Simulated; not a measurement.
The numbers below are computed, except where a source is named.
Species: Fr3+. Configuration: [Hg] 6p4. Code: a radial shooting solver on a logarithmic mesh with Libxc functionals. Model: Dirac Kohn-Sham, exchange-only B88, spin-unpolarised, spherical densities, finite nucleus; open shells fill j = l - 1/2 first; Fermi nuclear charge, rms radius 5.6951 fm. Some entries of the table are withheld. Estimate them.

orbital,occ.,eigenvalue (hartree),<r> (bohr)
1s1/2,2,(1),0.01480
2s1/2,2,-680.0918,0.06149
2p1/2,2,-655.0817,0.05011
2p3/2,4,-548.1584,0.05966
3s1/2,2,-168.4418,0.1599
3p1/2,2,-156.9887,(2)
3p3/2,4,-132.7284,(3)
3d3/2,4,(4),0.1453
3d5/2,6,(5),0.1505
4s1/2,2,-41.45443,0.3501
4p1/2,2,-36.36815,0.3495
4p3/2,4,-30.22981,0.3850
4d3/2,4,-21.97647,0.3850
4d5/2,6,-20.83427,0.3960
4f5/2,6,-10.04364,(6)
4f7/2,8,-9.76353,(7)
5s1/2,2,-9.05773,0.7505
5p1/2,2,(8),0.7889
5p3/2,4,(9),0.8714
5d3/2,4,-3.16013,1.014
5d5/2,6,-2.97657,1.046
6s1/2,2,-1.94126,1.718
6p1/2,2,-1.44661,1.939
6p3/2,2,-1.24780,2.156
6d3/2,0,-0.68252,(10)
7s1/2,0,-0.67442,3.766
6d5/2,0,-0.66423,(11)
5f5/2,0,-0.55703,2.226
5f7/2,0,-0.54787,2.277
7p1/2,0,-0.54067,4.329

Answer. 
(1) 1s1/2 eigenvalue (hartree): -3716.674
(2) 3p1/2 <r> (bohr): 0.1506
(3) 3p3/2 <r> (bohr): 0.1679
(4) 3d3/2 eigenvalue (hartree): -114.0427
(5) 3d5/2 eigenvalue (hartree): -108.9861
(6) 4f5/2 <r> (bohr): 0.3944
(7) 4f7/2 <r> (bohr): 0.4001
(8) 5p1/2 eigenvalue (hartree): -7.18620
(9) 5p3/2 eigenvalue (hartree): -5.86817
(10) 6d3/2 <r> (bohr): 2.987
(11) 6d5/2 <r> (bohr): 3.067

Cost: the calculation behind this took 0.21 s on one thread (processor not recorded).
